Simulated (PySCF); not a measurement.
**[Tl(CCH)2]−: from a saddle point downhill**

PySCF 2.14.0, RKS BP86, Tl def2-SVP with ECP60, C def2-SVP, H def2-SVP; non-relativistic Hamiltonian with scalar-relativistic core potentials where named; density fitting; no spin-orbit coupling. Relaxed within the symmetry of its start, the geometry (D∞h) is

```xyz
7

Tl    0.0000    0.0000    0.0000
C     0.0000    0.0000    2.8129
C     0.0000    0.0000    4.0668
H     0.0000    0.0000    5.1534
C     0.0000    0.0000   -2.8129
C     0.0000    0.0000   -4.0668
H     0.0000    0.0000   -5.1534
```

and its lowest harmonic modes are -164, -164, -54, -54, -24, -24 cm⁻¹ (negative: unstable). It was moved along the lowest mode and relaxed again, within the group C2v that the move left.

(1) Where does it end, and how much lower?

(2) How do the contacts change?

(3) Is the end a minimum?

State: singlet.

Answers

(1) In C2v, 1.035 eV lower, after 24 steps:
```xyz
7

Tl   -1.4077   -1.2575    0.0000
C    -0.1983   -0.1771    1.8312
C     0.2331    0.2082    2.9349
H     0.6348    0.5671    3.8761
C    -0.1983   -0.1771   -1.8312
C     0.2331    0.2082   -2.9349
H     0.6348    0.5671   -3.8761
```

(2) 
```tsv
contact	saddle (Å)	end (Å)
Tl1–C2 (CCH)	2.813	2.446
Tl1–C5 (CCH)	2.813	2.446
```


(3) Yes; lowest modes 47, 95, 107, 124, 189, 248 cm⁻¹.

Time and hardware: 4 timed runs behind this (inputs of 7 atoms) took 13 to 65 s of wall time each, on 2 threads of Arm Neoverse V2. The hosts were shared with other jobs.
